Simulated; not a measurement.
Species: No42+. Configuration: [Kr] 4d10 4f14 (the NIST ground configuration).

Method: scalar-relativistic Kohn-Sham, PBE, spin-unpolarised, spherical densities, point nucleus; computed with a radial shooting solver on a logarithmic mesh with Libxc functionals.

Energy parts (eV):
| part | energy |
|---|---|
| total | -969907.52 |
| kinetic | 1212509.89 |
| electron-nucleus | -2423296.98 |
| Hartree | 254760.93 |
| exchange-correlation | -13881.36 |

Orbitals (lengths in bohr, moments of r in powers of bohr):
\begin{tabular}{lrrr}
orbital & occ. & eigenvalue (eV) & <r> \\ \hline
1s & 2 & -152044.7 & 0.01157 \\
2s & 2 & -30860.54 & 0.04854 \\
2p & 6 & -24799.47 & 0.04689 \\
3s & 2 & -9137.158 & 0.1255 \\
3p & 6 & -7492.426 & 0.1325 \\
3d & 10 & -6313.586 & 0.1211 \\
4s & 2 & -3497.407 & 0.2665 \\
4p & 6 & -2953.822 & 0.2905 \\
4d & 10 & -2498.555 & 0.2970 \\
4f & 14 & -2052.934 & 0.2810 \\
\end{tabular}

The highest occupied level is 4f at -2052.9 eV. The density falls to 0.001 e/bohr^3 at r = 0.94 bohr. Summed over all electrons, <r^2> = 3.364 bohr^2, which gives a Langevin (diamagnetic) susceptibility term of -2.66 x 10^-6 cm^3/mol. For comparison, the ionisation energy in NIST's Atomic Spectra Database is 1920 eV (theoretical). In exact Kohn-Sham theory the highest level is minus the ionisation energy, but local and semilocal functionals leave it too shallow, through self-interaction and a potential that decays too fast; potentials with the right tail come closer.

Beside tabulated values, note that scalar-relativistic runs lack spin-orbit coupling.

Cost: the run behind this needed 0.12 s of wall time on one thread (processor not recorded).
